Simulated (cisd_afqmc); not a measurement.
Input (AFQMC/CISD/cc-pV(T+d)Z; cisd_afqmc is a phaseless AFQMC code with CISD trial states that reads the integrals written by the unnamed code): A basis named .json is the Basis Set Exchange file of that set.

Unnamed-code input:
```python
import cisd_afqmc

open("ham.yaml", "w").write("""\
crystal:
  periodic: [false, false, false]
  atoms:
    - {symbol: P, position_ang: [-0.07092977, 0.21606343, 0.09757440]}
    - {symbol: H, position_ang: [0.48419758, -0.59004750, -1.00385423]}
    - {symbol: H, position_ang: [0.76637466, -0.40646408, 1.06833352]}
    - {symbol: H, position_ang: [-1.14586104, -0.69401310, 0.31500470]}
    - {symbol: H, position_ang: [0.95923531, -1.55042678, -1.84309996]}
basis:
  gaussian:
    orbitals: cc-pV_T+d_Z.json
magnetization: {spin_polarized: true, initial_magnetization: 1}
correlation: {method: ccsd, electrons: outside_noble_gas, hamiltonian_folder: ham}
""")
rep = cisd_afqmc.dft("ham.yaml")
e_ccsd = rep["correlation"]["coupled_cluster"]["energy"]["hartree"]
out = cisd_afqmc.run("ham", e_ccsd, trial="CISD", walkers=1000, populations=1, threads=12, dt=0.005, steps=40, early=24, settle=10, least=100,
    cut=5e-5, rank_cut=2e-4, target=0.0004, seconds=1000, seed=4, memory=62639, gpu=True)
```

Output:

```
orbitals 90, occupied [5, 4], factors 440 of 531, rank of the doubles 292 of 769
E(HF) = -342.975554
E(CCSD) on the cut factors = -343.182228, shift to the whole factors -0.000011
Energy of the trial state on the determinant = -343.182146
  tau behind 7.2 of longer steps, mean of the populations' last blocks
   2.0  -343.19041
   4.0  -343.19077
   6.0  -343.19097
   8.0  -343.19051
  10.0  -343.19066
  12.0  -343.19103
  14.0  -343.19046
  16.0  -343.19083
  18.0  -343.19095
  20.0  -343.19097
  22.0  -343.19085
blocks 100 (0 outliers left out), error by blocks joined: 1: 0.00005, 2: 0.00006, 4: 0.00005, 8: 0.00006
E(AFQMC/CISD) = -343.19080 +/- 0.00006
```
